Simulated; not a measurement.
Values are calculated unless marked as measured or tabulated.
Dy39+, 27 electrons, occupied as [Ar] 3d9 (the NIST ground configuration).

Code: a radial shooting solver on a logarithmic mesh with Libxc functionals. Model: Dirac Kohn-Sham, PBE, spin-unpolarised, spherical densities, finite nucleus; open shells fill j = l - 1/2 first; Fermi nuclear charge, rms radius 5.2218 fm.

Energy parts (eV):
part                      energy
total                 -304109.94
kinetic                335541.61
electron-nucleus      -695468.48
Hartree                 61254.75
exchange-correlation    -5437.83

Orbitals (lengths in bohr, moments of r in powers of bohr; r(max) is where P^2 peaks; r(90%) holds 90 % of the orbital's charge):
orbital  occ.  eigenvalue (eV)  r(90%)   r(max)
1s1/2       2        -55409.71  0.0382  0.01337
2s1/2       2        -10693.75   0.138  0.07610
2p1/2       2        -10268.59   0.122  0.05730
2p3/2       4        -9463.340   0.132  0.06330
3s1/2       2        -3638.101   0.334   0.2127
3p1/2       2        -3456.925   0.325   0.1998
3p3/2       4        -3279.373   0.342   0.2118
3d3/2       4        -2977.490   0.311   0.1666
3d5/2       5        -2937.712   0.316   0.1699

The highest occupied level is 3d5/2 at -2937.7 eV. For comparison, the ionisation energy in NIST's Atomic Spectra Database is 2987 eV (theoretical). In exact Kohn-Sham theory the highest level is minus the ionisation energy, but local and semilocal functionals leave it too shallow, through self-interaction and a potential that decays too fast; potentials with the right tail come closer.

Beside tabulated values, note that spin-unpolarised runs miss the spin-polarisation part of the exchange energy of open shells.

The calculation behind this took 0.11 s (wall time) on one thread (processor not recorded).
